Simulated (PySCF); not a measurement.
Simulated outer-valence photoelectron spectrum of `FC(F)(F)[SiH2]S`. The calculation used EOM-IP-CCSD/aug-cc-pVDZ in PySCF, restricted Hartree–Fock reference, 14 core orbitals frozen, non-relativistic, gas phase, PBE0-D3(BJ)/def2-SVP geometry.

Each root has a Gaussian of 0.4 eV full width with its one-hole share as area; cross sections and vibrations are left out, and the highest printed point is 100.

ionisation energy (eV), intensity and a bar:
```
      9.8          1 
     10.0         14 ####
     10.2         48 ##############
     10.4         41 ############
     10.6          9 ###
     10.8          0 
     11.0          0 
     11.2          0 
     11.4          0 
     11.6          2 #
     11.8         19 ######
     12.0         51 ###############
     12.2         36 ###########
     12.4         23 #######
     12.6         50 ###############
     12.8         39 ############
     13.0         28 ########
     13.2         52 ################
     13.4         31 #########
     13.6          5 #
     13.8          0 
     14.0          0 
     14.2          1 
     14.4         12 ####
     14.6         58 #################
     14.8         91 ###########################
     15.0         52 ################
     15.2         22 #######
     15.4         70 #####################
     15.6        100 ##############################
     15.8         37 ###########
     16.0          4 #
```

Task: Where are the maxima, and how many lines lie under the curve?

Result: 6 maxima, at 10.3, 12.0, 12.7, 13.2, 14.8 and 15.6 eV, from 8 lines. At this width some lines have no maximum of their own.

Task: List the lines with their holes.

Result: 
| E (eV) | leading hole (HF orbital) | area | Koopmans (eV) |
| --- | --- | --- | --- |
| 10.28 | HOMO | 0.95 | 10.90 |
| 12.04 | HOMO-1 | 0.95 | 12.89 |
| 12.66 | HOMO-2 | 0.95 | 13.82 |
| 13.23 | HOMO-3 | 0.95 | 14.06 |
| 14.70 | HOMO-4 | 0.94 | 15.63 |
| 14.88 | HOMO-5 | 0.94 | 17.69 |
| 15.53 | HOMO-6 | 0.94 | 18.12 |
| 15.58 | HOMO-7 | 0.94 | 18.14 |

The widest gap, 1.76 eV, lies between 10.28 and 12.04 eV. Only orbitals with −ε under 21 eV, eight at most, were ionised, so the high end of the curve may lack lines.

The values belong to the conformer `[F:1][C:2]([F:3])([F:4])[SiH2:5][SH:6]`: F1–C2–Si5–S6 -61°, H–S6–Si5–C2 -62°.

Run time: the PySCF run behind this (9 atoms in its input) took 9.8 min of wall time on one thread of Arm Neoverse V2, with a peak memory of 3.1 GiB. The host was shared with other jobs, which can slow a run.
